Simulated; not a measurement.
Question: These are the eigenvalues of the occupied orbitals of an atom or ion with whole-number occupations (hartree). Method: scalar-relativistic Kohn-Sham, PBEsol, spin-unpolarised, spherical densities, finite nucleus; Fermi nuclear charge, rms radius of each element as measured or else 0.836 A^(1/3) + 0.57 fm; computed with a radial shooting solver on a logarithmic mesh with Libxc functionals.

1s: -6088.174
2s: -1207.327
2p: -941.4228
3s: -318.7527
3p: -247.1515
3d: -198.3658
4s: -88.39578
4p: -65.16128
4d: -46.57450
4f: -28.52237
5s: -21.93954
5p: -14.33650
5d: -7.76847
6s: -3.99940
6p: -2.14603
5f: -1.76082
7s: -0.80143
6d: -0.74293

Which element is it, and in what charge state? The configuration may be excited.

Answer: Z = 106, seaborgium, charge +2: Sg2+ in [Rn] 5f14 6d3 7s1. The list shows which subshells hold electrons but not how many an open one holds; the 1s level, -6088.2 hartree, gives Z - s = 110.3 by -(Z - s)^2/2, which with screening and relativity narrows Z to a few neighbours, and the depths of the outer levels then fix element, charge and occupations together.

The run behind this took 0.17 s on one thread (processor not recorded).
